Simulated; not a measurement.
Consider the cleavage of the B–Si bond: `C[SiH2]BBr` + H–F → `FBBr` + `C[SiH3]`.

Computed with an electronic-structure code on PBE0-D4/def2-TZVP structures; ΔE is electronic, products minus reactants. CCSD(T)/CBS is the MP2 limit (def2-TZVPP, def2-QZVPP) plus CCSD(T) − MP2 in def2-TZVPP, frozen cores. This one scheme is used for every species. For Br outer-core shells are correlated without core-valence functions, which leaves a few kJ/mol of doubt a bond. Scalar relativity is left out up to krypton. Each species was taken in one conformer, which may not be the lowest.

| level | ΔE (eV) |
| --- | --- |
| MP2/def2-QZVPP | -1.63 |
| MP2/CBS(def2) | -1.60 |

Task: What does CCSD(T)/CBS give? (Estimate.)

Result: The calculation gave: -1.57 eV. The listed levels differ from it by -0.06, -0.03 eV.

Largest T1 diagnostic among the species: 0.011.

In def2-TZVPP, CCSD(T) changes the Hartree–Fock value by +0.29 eV (the triples alone add +0.03 eV) and MP2 changes it by +0.27 eV. The D4 term adds +0.10 eV with B3LYP and +0.06 eV with PBE0; it sums over pairs of atoms, weighted by their polarisabilities, and B3LYP, whose exchange is more repulsive, gets the larger term.

B3LYP here is the variant with VWN-RPA as its local correlation; programs differ in this.

CCSD(T)/CBS has its own doubt, a few kJ/mol and more with outer-core shells, so smaller differences from it don't rank the levels.

Wall times of runs on species here (2 to 10 atoms): PBE0-D4/def2-TZVPP single point (4 runs), 0.15 to 2.8 s each; PBE0-D4/def2-TZVP relaxation (4 runs), 0.76 to 27 s each; CCSD(T)/def2-TZVPP single point (4 runs), 0.25 to 68 s each; PBE0-D4/def2-TZVP vibrational analysis (3 runs), 1.2 to 65 s each. They ran on 2 to 4 threads of Arm Neoverse V2 or Intel Xeon at 2.6 GHz (where recorded). Some hosts were shared with other jobs. The program was a development build.
